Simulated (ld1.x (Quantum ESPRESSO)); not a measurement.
## Building the RRKJ potential for Sr (Z = 38) (BLYP, scalar-relativistic).

Input for ld1.x (Quantum ESPRESSO) 7.5:

```
&input
   title='Sr', zed=38., rel=1, dft='BLYP', iswitch=3,
   config='[Kr] 4d0 5s1.75 5p0.25',
   nld=3, rlderiv=2.45, eminld=-5.0, emaxld=5.0, deld=0.02
 /
 &inputp
   pseudotype=2, tm=.false., rho0=0.01, lloc=2,
   nlcc=.true., new_core_ps=.true.,
   file_pseudopw='Sr.UPF', file_wfcaegen='ae.wfc', file_wfcncgen='nc.wfc', file_beta='beta', file_chi='chi'
 /
3
4S  1  0   2.00   0.00  2.25  2.25  0.0
4P  2  1   6.00   0.00  2.25  2.25  0.0
4D  3  2   0.00   0.00  2.20  2.20  0.0
 &test
   configts(1)='4s2 4p6 4d0 5s1.75 5p0.25'
 /
```

Command:

```bash
ld1.x < Sr.in > Sr.out
```

The program printed (shortened: banner, matrices, multipoles, cross overlaps and the repeated all-electron block are left out):

```
Program LD1 v.7.5
     --------------------------- All-electron run ----------------------------

     Sr
     scalar relativistic calculation

     atomic number is 38.00
     dft =BLYP   lsd =0 sic =0 latt =0  beta=0.20 tr2=1.0E-14
     Exchange-correlation= BLYP
                           (   1   3   1   3   0   0   0)
     mesh =1221 r(mesh) = 100.72700 a.u. xmin = -7.00 dx = 0.01250
     1 Ry =  13.60569312 eV, c = 137.03599908

     n l     nl                  e(Ry)          e(Ha)          e(eV)
     1 0     1S 1( 2.00)     -1171.6423      -585.8211    -15941.0055
     2 0     2S 1( 2.00)      -158.6540       -79.3270     -2158.5980
     2 1     2P 1( 6.00)      -140.9951       -70.4975     -1918.3354
     3 0     3S 1( 2.00)       -24.5231       -12.2616      -333.6543
     3 1     3P 1( 6.00)       -18.8270        -9.4135      -256.1548
     4 0     4S 1( 2.00)        -3.0123        -1.5061       -40.9839
     4 1     4P 1( 6.00)        -1.6822        -0.8411       -22.8878
     3 2     3D 1(10.00)        -9.4176        -4.7088      -128.1332
     4 2     4D 1( 0.00)        -0.1004        -0.0502        -1.3661
     5 0     5S 1( 1.75)        -0.2622        -0.1311        -3.5676
     5 1     5P 1( 0.25)        -0.0927        -0.0463        -1.2607

     final scf error:  9.2E-15 reached in  33 iterations

     Etot =   -6359.914768 Ry,   -3179.957384 Ha,  -86531.048625 eV

     Ekin =    6522.320478 Ry,    3261.160239 Ha,   88740.690871 eV
     Encl =  -15314.902657 Ry,   -7657.451329 Ha, -208369.865766 eV
     Eh   =    2643.460129 Ry,    1321.730064 Ha,   35966.107295 eV
     Exc  =    -210.792717 Ry,    -105.396359 Ha,   -2867.981025 eV

     normalization and overlap integrals

     s(1S/1S) =  1.000000  <r> =   0.0392  <r2> =    0.0021  r(max) =   0.0257
     s(2S/2S) =  1.000000  <r> =   0.1725  <r2> =    0.0351  r(max) =   0.1459
     s(2P/2P) =  1.000000  <r> =   0.1504  <r2> =    0.0277  r(max) =   0.1165
     s(3S/3S) =  1.000000  <r> =   0.4923  <r2> =    0.2782  r(max) =   0.4382
     s(3P/3P) =  1.000000  <r> =   0.4987  <r2> =    0.2904  r(max) =   0.4328
     s(4S/4S) =  1.000000  <r> =   1.3558  <r2> =    2.0918  r(max) =   1.1911
     s(4P/4P) =  1.000000  <r> =   1.5693  <r2> =    2.8437  r(max) =   1.3164
     s(3D/3D) =  1.000000  <r> =   0.4985  <r2> =    0.3030  r(max) =   0.3772
     s(4D/4D) =  1.000000  <r> =   3.4529  <r2> =   15.5670  r(max) =   2.1434
     s(5S/5S) =  1.000000  <r> =   4.2726  <r2> =   20.8859  r(max) =   3.5784
     s(5P/5P) =  1.000000  <r> =   6.0348  <r2> =   42.3911  r(max) =   4.8911

     ------------------------ End of All-electron run ------------------------

     --------------------- Generating NC pseudopotential ---------------------

      Generating local pot.: lloc=2, matching radius rcloc =   2.2000

      Computing core charge for nlcc:

       r > 0.88 : true rho core
      Core charge pseudized with two Bessel functions
      Integrated core pseudo-charge :  15.72

      Wfc   4S  rcut= 2.253  Estimated cut-off energy=       10.81 Ry
      Using 4 Bessel functions for this wfc, rho(0) = 0.010
      This function has    0 nodes for 0 < r <    2.253

      Wfc   4P  rcut= 2.253  Estimated cut-off energy=       35.83 Ry
      This function has    0 nodes for 0 < r <    2.253

     ------------------- End of pseudopotential generation -------------------

     Computing logarithmic derivative in   2.44412
     Message from routine compute phi:
     negative determinant

      ld=  -0.166240 f2ae -0.072687 faenor  0.566437
     Computing logarithmic derivative in   2.44412
     Computing the partial wave expansion
     R is outside the sphere for l=    0 j= 0.00
     R is outside the sphere for l=    1 j= 0.00
       no projector for channel:   2

     ---------------------- Testing the pseudopotential ----------------------

     Sr
     scalar relativistic calculation

     atomic number is 38.00   valence charge is 10.00
     dft =BLYP   lsd =0 sic =0 latt =0  beta=0.20 tr2=1.0E-14
     mesh =1221 r(mesh) = 100.72700 xmin = -7.00 dx = 0.01250

     n l     nl             e AE (Ry)        e PS (Ry)    De AE-PS (Ry)
     1 0     4S   1( 2.00)       -3.01226       -3.01226       -0.00000
     2 1     4P   1( 6.00)       -1.68222       -1.68222        0.00000
     3 2     4D   1( 0.00)       -0.10040       -0.10040       -0.00000
     2 0     5S   1( 1.75)       -0.26222       -0.25654       -0.00567  !
     3 1     5P   1( 0.25)       -0.09266       -0.09262       -0.00004

     eps = 2.7E-15  iter = 13

     Etot =   -6359.914768 Ry,   -3179.957384 Ha,  -86531.048625 eV
     Etotps =  -103.849542 Ry,     -51.924771 Ha,   -1412.944999 eV

     Ekin =      17.576253 Ry,       8.788127 Ha,     239.137111 eV
     Encl =    -119.225215 Ry,     -59.612607 Ha,   -1622.141681 eV
     Ehrt =      47.037022 Ry,      23.518511 Ha,     639.971293 eV
     Ecxc =     -52.370737 Ry,     -26.185369 Ha,    -712.540178 eV
     (Ecc =     -42.003274 Ry,     -21.001637 Ha,    -571.483653 eV)
     Epseu=       3.133134 Ry,       1.566567 Ha,      42.628456 eV

     ---------------------- End of pseudopotential test ----------------------
```

ld1.x takes every shell without a wave as core, so the model core holds the 5p, 5s electrons as well and exchange and correlation see them twice. This cancels in the reference configuration, but the file is broken for other ones, and its errors say nothing about a proper core correction.

Generation and configuration tests took about 2.2 s on one core of a shared server CPU.

Transferability test of the new file with ld1.x, input:

```
&input
   title='Sr', zed=38., rel=1, dft='BLYP', iswitch=2,
   config='[Kr] 4d0 5s1.75 5p0.25'
 /
 &test
   file_pseudo='Sr.UPF', nconf=8,
   configts(1)='4s2 4p6 4d0 5s1.75 5p0.25',
   configts(2)='4s2 4p6 4d0 5s2 5p0',
   configts(3)='4s2 4p6 4d0 5s1 5p0',
   configts(4)='4s2 4p6 4d0 5s0 5p0',
   configts(5)='4s2 4p6 4d0 5s0 5p2',
   configts(6)='4s2 4p6 4d1 5s0 5p0',
   configts(7)='4s2 4p6 4d0.5 5s1.5 5p0',
   configts(8)='4s2 4p6 4d0 5s1 5p1'
 /
```

```bash
ld1.x < Sr.test.in > Sr.test.out
```

Pseudopotential blocks of its output, shortened (energy terms left out):

```
     ---------------------- Testing the pseudopotential ----------------------

     n l     nl             e AE (Ry)        e PS (Ry)    De AE-PS (Ry)
     1 0     4S   1( 2.00)       -3.01226       -3.01226       -0.00000
     2 1     4P   1( 6.00)       -1.68222       -1.68222        0.00000
     3 2     4D   1( 0.00)       -0.10040       -0.10040       -0.00000
     2 0     5S   1( 1.75)       -0.26222       -0.25654       -0.00567  !
     3 1     5P   1( 0.25)       -0.09266       -0.09262       -0.00004

     eps = 7.3E-15  iter = 21

     Etot =   -6359.914768 Ry,   -3179.957384 Ha,  -86531.048625 eV
     Etotps =  -103.849543 Ry,     -51.924771 Ha,   -1412.945011 eV

     ---------------------- End of pseudopotential test ----------------------

          ---------------------- Testing the pseudopotential ----------------------

     n l     nl             e AE (Ry)        e PS (Ry)    De AE-PS (Ry)
     1 0     4S   1( 2.00)       -2.98655       -2.98867        0.00212
     2 1     4P   1( 6.00)       -1.65698       -1.65897        0.00199
     3 2     4D   1( 0.00)       -0.08247       -0.08365        0.00118
     2 0     5S   1( 2.00)       -0.24813       -0.24343       -0.00470
     3 1     5P   1( 0.00)       -0.08207       -0.08343        0.00136

     eps = 4.8E-15  iter = 13

     Etot =   -6359.956711 Ry,   -3179.978356 Ha,  -86531.619287 eV
     Etotps =  -103.890034 Ry,     -51.945017 Ha,   -1413.495927 eV
     dEtot_ae =      -0.041943 Ry
     dEtot_ps =      -0.040492 Ry,   Delta E=      -0.001451 Ry

     ---------------------- End of pseudopotential test ----------------------

          ---------------------- Testing the pseudopotential ----------------------

     n l     nl             e AE (Ry)        e PS (Ry)    De AE-PS (Ry)
     1 0     4S   1( 2.00)       -3.45532       -3.45565        0.00033
     2 1     4P   1( 6.00)       -2.12234       -2.12310        0.00076
     3 2     4D   1( 0.00)       -0.49311       -0.49931        0.00620  !
     2 0     5S   1( 1.00)       -0.61512       -0.61982        0.00470
     3 1     5P   1( 0.00)       -0.39604       -0.41227        0.01622  !

     eps = 7.6E-15  iter = 20

     Etot =   -6359.529746 Ry,   -3179.764873 Ha,  -86525.810125 eV
     Etotps =  -103.463463 Ry,     -51.731732 Ha,   -1407.692128 eV
     dEtot_ae =       0.385023 Ry
     dEtot_ps =       0.386080 Ry,   Delta E=      -0.001057 Ry

     ---------------------- End of pseudopotential test ----------------------

          ---------------------- Testing the pseudopotential ----------------------

     n l     nl             e AE (Ry)        e PS (Ry)    De AE-PS (Ry)
     1 0     4S   1( 2.00)       -4.00984       -4.00352       -0.00631  !
     2 1     4P   1( 6.00)       -2.67007       -2.66570       -0.00437
     3 2     4D   1( 0.00)       -0.97849       -0.98934        0.01084  !
     2 0     5S   1( 0.00)       -1.02274       -1.04728        0.02453  !
     3 1     5P   1( 0.00)       -0.74457       -0.79819        0.05363  !

     eps = 2.1E-15  iter = 16

     Etot =   -6358.711928 Ry,   -3179.355964 Ha,  -86514.683156 eV
     Etotps =  -102.633488 Ry,     -51.316744 Ha,   -1396.399745 eV
     dEtot_ae =       1.202840 Ry
     dEtot_ps =       1.216055 Ry,   Delta E=      -0.013215 Ry

     ---------------------- End of pseudopotential test ----------------------

          ---------------------- Testing the pseudopotential ----------------------

     n l     nl             e AE (Ry)        e PS (Ry)    De AE-PS (Ry)
     1 0     4S   1( 2.00)       -3.17301       -3.15785       -0.01516  !
     2 1     4P   1( 6.00)       -1.83928       -1.82530       -0.01399  !
     3 2     4D   1( 0.00)       -0.21241       -0.20454       -0.00787  !
     2 0     5S   1( 0.00)       -0.34397       -0.33225       -0.01172  !
     3 1     5P   1( 2.00)       -0.15199       -0.14537       -0.00662  !

     eps = 4.8E-15  iter = 19

     Etot =   -6359.597307 Ry,   -3179.798654 Ha,  -86526.729351 eV
     Etotps =  -103.541462 Ry,     -51.770731 Ha,   -1408.753356 eV
     dEtot_ae =       0.317461 Ry
     dEtot_ps =       0.308081 Ry,   Delta E=       0.009380 Ry

     ---------------------- End of pseudopotential test ----------------------

          ---------------------- Testing the pseudopotential ----------------------

     n l     nl             e AE (Ry)        e PS (Ry)    De AE-PS (Ry)
     1 0     4S   1( 2.00)       -3.31244       -3.31608        0.00364
     2 1     4P   1( 6.00)       -1.98853       -1.99222        0.00370
     3 2     4D   1( 1.00)       -0.40998       -0.42209        0.01212  !
     2 0     5S   1( 0.00)       -0.56225       -0.57570        0.01345  !
     3 1     5P   1( 0.00)       -0.35804       -0.38341        0.02537  !

     eps = 8.2E-15  iter = 14

     Etot =   -6359.391574 Ry,   -3179.695787 Ha,  -86523.930201 eV
     Etotps =  -103.325000 Ry,     -51.662500 Ha,   -1405.808240 eV
     dEtot_ae =       0.523194 Ry
     dEtot_ps =       0.524543 Ry,   Delta E=      -0.001349 Ry

     ---------------------- End of pseudopotential test ----------------------

          ---------------------- Testing the pseudopotential ----------------------

     n l     nl             e AE (Ry)        e PS (Ry)    De AE-PS (Ry)
     1 0     4S   1( 2.00)       -2.94501       -2.94512        0.00011
     2 1     4P   1( 6.00)       -1.61862       -1.61864        0.00002
     3 2     4D   1( 0.50)       -0.06598       -0.06670        0.00072
     2 0     5S   1( 1.50)       -0.23893       -0.23507       -0.00386
     3 1     5P   1( 0.00)       -0.07926       -0.08083        0.00157

     eps = 4.1E-15  iter = 22

     Etot =   -6359.871951 Ry,   -3179.935975 Ha,  -86530.466062 eV
     Etotps =  -103.807817 Ry,     -51.903909 Ha,   -1412.377307 eV
     dEtot_ae =       0.042818 Ry
     dEtot_ps =       0.041725 Ry,   Delta E=       0.001092 Ry

     ---------------------- End of pseudopotential test ----------------------

          ---------------------- Testing the pseudopotential ----------------------

     n l     nl             e AE (Ry)        e PS (Ry)    De AE-PS (Ry)
     1 0     4S   1( 2.00)       -3.08460       -3.07822       -0.00638  !
     2 1     4P   1( 6.00)       -1.75308       -1.74715       -0.00593  !
     3 2     4D   1( 0.00)       -0.15088       -0.14747       -0.00341
     2 0     5S   1( 1.00)       -0.30031       -0.29187       -0.00844  !
     3 1     5P   1( 1.00)       -0.12022       -0.11715       -0.00307

     eps = 1.7E-15  iter = 22

     Etot =   -6359.783591 Ry,   -3179.891796 Ha,  -86529.263869 eV
     Etotps =  -103.722455 Ry,     -51.861228 Ha,   -1411.215899 eV
     dEtot_ae =       0.131177 Ry
     dEtot_ps =       0.127087 Ry,   Delta E=       0.004090 Ry

     ---------------------- End of pseudopotential test ----------------------
```
